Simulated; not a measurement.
Reactions of FH₆NSSi₂ (`N[Si](F)([SiH3])S`).

Calculated with an electronic-structure code (gas phase, PBE0-D4/def2-TZVP geometries, no zero-point term in ΔE). CCSD(T)/CBS adds triple-zeta CCSD(T) − MP2 to the extrapolated MP2 energy (def2 sets, frozen cores). This one scheme is used for every species. Functionals use def2-TZVPP. Scalar relativity is left out up to krypton. Each species was taken in one conformer, which may not be the lowest.

```json
{"reaction": "`N[Si](F)([SiH3])S` + HCl → `N[Si](F)([SiH3])Cl` + H₂S", "r2SCAN-D4 (eV)": "-0.39"}
{"reaction": "`N[Si](F)([SiH3])S` + `F[CH2][ZnH]` → `F[SiH]([SiH3])S` + `[NH2][Zn][CH2]F`", "r2SCAN-D4 (eV)": "0.52"}
{"reaction": "`N[Si](F)([SiH3])S` + `C1=C[SiH2]1` → `N[SiH](F)S` + `[SiH3]C1=C[SiH2]1`", "r2SCAN-D4 (eV)": "-0.24"}
{"reaction": "`N[Si](F)([SiH3])S` + `NC(F)O[SiH3]` → `N[SiH]([SiH3])S` + `NC(F)(F)O[SiH3]`", "r2SCAN-D4 (eV)": "1.77"}
{"reaction": "`N[Si](F)([SiH3])S` + `OBF` → `FBO[SiH3]` + `N[SiH](F)S`", "r2SCAN-D4 (eV)": "-0.87"}
```

(1) Give the CCSD(T)/CBS values in the same order. (An estimate is asked.)

Largest T1 diagnostic: 0.015, for `[NH2][Zn][CH2]F`.

Answers

(1) The calculation gave: -0.39, 0.47, -0.29, 1.88, -0.95 eV.

Wall-clock times of runs on species here (2 to 11 atoms): PBE0-D4/def2-TZVPP single point (15 runs), 0.2 to 5.5 s each; PBE0-D4/def2-TZVP vibrational analysis (13 runs), 1.5 s to 2.5 min each. They ran on 2 to 4 threads of various AMD EPYC, Arm Neoverse and Intel Xeon processors (where recorded). Some hosts were shared with other jobs. The program was a development build.
